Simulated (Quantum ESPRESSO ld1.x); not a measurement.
Input (ld1.x (Quantum ESPRESSO 7.5)):

```
 &input
    atom='Ga',
    iswitch=1,
    rel=1,
    lsd=1,
    dft='SLA-VWN',
    config='[Ar] 3d9',
    verbosity='high',
    prefix='ld1',
    max_out_wfc=37,
    file_charge='ld1.rho',
 /
```

Command: `OMP_NUM_THREADS=1 ld1.x < ld1.in > ld1.out`

Output (excerpt):

```
     Program LD1 v.7.5 starts

     --------------------------- All-electron run ----------------------------

     scalar relativistic calculation

     atomic number is 31.00
     dft =SLA-VWN   lsd =1 sic =0 latt =0  beta=0.20 tr2=1.0E-14
     Exchange-correlation= SLA-VWN
                           (   1   2   0   0   0   0   0)
     mesh =2005 r(mesh) =  99.28682 a.u. xmin = -8.00 dx = 0.00800
     1 Ry =  13.60569312 eV, c = 137.03599908

     n l     nl                  e(Ry)          e(Ha)          e(eV)
     1 0     1S 1( 1.00)    -754.862745316    -377.431372658 -10270.4308627
     2 0     2S 1( 1.00)     -97.028040143     -48.514020072  -1320.1337385
     2 1     2P 1( 3.00)     -85.125977328     -42.562988664  -1158.1979243
     3 0     3S 1( 1.00)     -15.147289142      -7.573644571   -206.0893677
     3 1     3P 1( 3.00)     -11.542784612      -5.771392306   -157.0475852
     3 2     3D 1( 5.00)      -5.634249619      -2.817124809    -76.6578713
     1 0     1S 2( 1.00)    -754.861851194    -377.430925597 -10270.4186976
     2 0     2S 2( 1.00)     -96.969258199     -48.484629100  -1319.3339694
     2 1     2P 2( 3.00)     -85.080767009     -42.540383505  -1157.5828066
     3 0     3S 2( 1.00)     -15.051804406      -7.525902203   -204.7902317
     3 1     3P 2( 3.00)     -11.449333705      -5.724666853   -155.7761209
     3 2     3D 2( 4.00)      -5.543349136      -2.771674568    -75.4211072

     final scf error:  7.8E-15 reached in  31 iterations

     Etot =   -3873.235670 Ry,   -1936.617835 Ha,  -52698.055924 eV
     Total magnetization:    1.00 Bohr mag.

     Ekin =    3937.864973 Ry,    1968.932486 Ha,   53577.382378 eV
     Encl =   -9224.606277 Ry,   -4612.303139 Ha, -125507.162192 eV
     Eh   =    1555.465582 Ry,     777.732791 Ha,   21163.187368 eV
     Exc  =    -141.959947 Ry,     -70.979974 Ha,   -1931.463478 eV
```

Run on one thread of a shared host, so times are rough (Intel(R) Xeon(R) Processor @ 2.60GHz): 0.71 s of CPU time, 0.73 s wall, 31 iterations on 2005 mesh points.
